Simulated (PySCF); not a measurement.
Compound: C3H8SSi.
SMILES with atom numbers: `[CH2:1]=[CH:2][CH2:3][SiH2:4][SH:5]` (hydrogens: H6, H7 on C1; H8 on C2; H9, H10 on C3; H11, H12 on Si4; H13 on S5)

The same species was optimised twice, with GFN2-xTB and with PBE0-D3(BJ)/def2-SVP (PySCF), and the same property calculations (PySCF, gas phase) were run on both structures.

| coordinate | GFN2-xTB | PBE0-D3(BJ)/def2-SVP | change |
| --- | --- | --- | --- |
| Si4–H11 (Å) | 1.455 | 1.492 | +0.037 |
| Si4–H12 (Å) | 1.460 | 1.496 | +0.036 |
| S5–H13 (Å) | 1.327 | 1.354 | +0.027 |
| C1–H7 (Å) | 1.076 | 1.093 | +0.017 |
| C1–H6 (Å) | 1.079 | 1.095 | +0.016 |
| C3–Si4 (Å) | 1.912 | 1.896 | -0.016 |
| C2–H8 (Å) | 1.082 | 1.098 | +0.016 |
| C1=C2 (Å) | 1.323 | 1.337 | +0.014 |
| C3–H9 (Å) | 1.089 | 1.104 | +0.015 |
| C3–H10 (Å) | 1.091 | 1.102 | +0.011 |
| C2–C3 (Å) | 1.487 | 1.491 | +0.004 |
| Si4–S5 (Å) | 2.147 | 2.145 | -0.002 |
| S5–Si4–H12 (°) | 108.3 | 111.9 | +3.6 |
| H11–Si4–H12 (°) | 112.4 | 109.1 | -3.3 |
| Si4–S5–H13 (°) | 95.8 | 92.9 | -2.9 |
| Si4–C3–H10 (°) | 109.5 | 107.3 | -2.2 |
| C3–Si4–S5 (°) | 107.8 | 109.7 | +1.9 |
| C3–Si4–H12 (°) | 110.7 | 109.0 | -1.7 |
| C1–C2–H8 (°) | 120.1 | 118.5 | -1.6 |
| C2–C3–H10 (°) | 110.1 | 111.6 | +1.5 |
| C1–C2–C3–Si4 (°) | -102 | -98 | +4 |
| C2–C3–Si4–S5 (°) | 59 | 62 | +3 |

Rotational constants: A = 4242, B = 2086, C = 1509 MHz (GFN2-xTB) against A = 4255, B = 2045, C = 1493 MHz (PBE0-D3(BJ)/def2-SVP). Point groups within 0.08 Å: C1 and C1.

On the GFN2-xTB structure: C1s of C1 (eV) 290.13 [delta-SCF UKS SCAN, pcX-2 on the ionised atom, pcseg-1 elsewhere, spin-free X2C]; C1s of C2 (eV) 290.81 [delta-SCF UKS SCAN, pcX-2 on the ionised atom, pcseg-1 elsewhere, spin-free X2C]; C1s of C3 (eV) 290.57 [delta-SCF UKS SCAN, pcX-2 on the ionised atom, pcseg-1 elsewhere, spin-free X2C]; Si1s of Si4 (eV) 1846.78 [delta-SCF UKS SCAN, pcX-2 on the ionised atom, pcseg-1 elsewhere, spin-free X2C]; Si2p of Si4 (eV) 107.23 [delta-SCF UKS SCAN, pcX-2 on the ionised atom, pcseg-1 elsewhere, spin-free X2C]; S1s of S5 (eV) 2476.68 [delta-SCF UKS SCAN, pcX-2 on the ionised atom, pcseg-1 elsewhere, spin-free X2C]; S2p of S5 (eV) 169.34 [delta-SCF UKS SCAN, pcX-2 on the ionised atom, pcseg-1 elsewhere, spin-free X2C].

What do these properties become on the PBE0-D3(BJ)/def2-SVP structure?

| property | level | on GFN2-xTB | on PBE0-D3(BJ)/def2-SVP | change |
| --- | --- | --- | --- | --- |
| C1s of C1 (eV) | delta-SCF UKS SCAN, pcX-2 on the ionised atom, pcseg-1 elsewhere, spin-free X2C | 290.13 | 290.16 | +0.03 |
| C1s of C2 (eV) | delta-SCF UKS SCAN, pcX-2 on the ionised atom, pcseg-1 elsewhere, spin-free X2C | 290.81 | 290.83 | +0.02 |
| C1s of C3 (eV) | delta-SCF UKS SCAN, pcX-2 on the ionised atom, pcseg-1 elsewhere, spin-free X2C | 290.57 | 290.57 | 0.00 |
| Si1s of Si4 (eV) | delta-SCF UKS SCAN, pcX-2 on the ionised atom, pcseg-1 elsewhere, spin-free X2C | 1846.78 | 1846.83 | +0.05 |
| Si2p of Si4 (eV) | delta-SCF UKS SCAN, pcX-2 on the ionised atom, pcseg-1 elsewhere, spin-free X2C | 107.23 | 107.24 | +0.01 |
| S1s of S5 (eV) | delta-SCF UKS SCAN, pcX-2 on the ionised atom, pcseg-1 elsewhere, spin-free X2C | 2476.68 | 2476.90 | +0.22 |
| S2p of S5 (eV) | delta-SCF UKS SCAN, pcX-2 on the ionised atom, pcseg-1 elsewhere, spin-free X2C | 169.34 | 169.52 | +0.18 |

The heavy atoms differ by 0.040 Å rms after alignment. Among all bonds Si4–H11 and Si4–H12 change most and about equally (+0.036 to +0.037 Å). Changes are differences of the printed values. Neither structure is proved a minimum here.

The values belong to the conformer `[CH2:1]=[CH:2][CH2:3][SiH2:4][SH:5]`: C1–C2–C3–Si4 -98°, C2–C3–Si4–S5 62°, H–S5–Si4–C3 -50°.

Timing: 3 timed runs behind this (inputs of 13 atoms) took 84 s to 2.6 min of wall time each, on one thread of Arm Neoverse N1 or Intel Xeon at 2.7 GHz. Among them: PBE0-D3(BJ)/def2-SVP geometry optimisation, 96 s. The hosts were shared with other jobs.
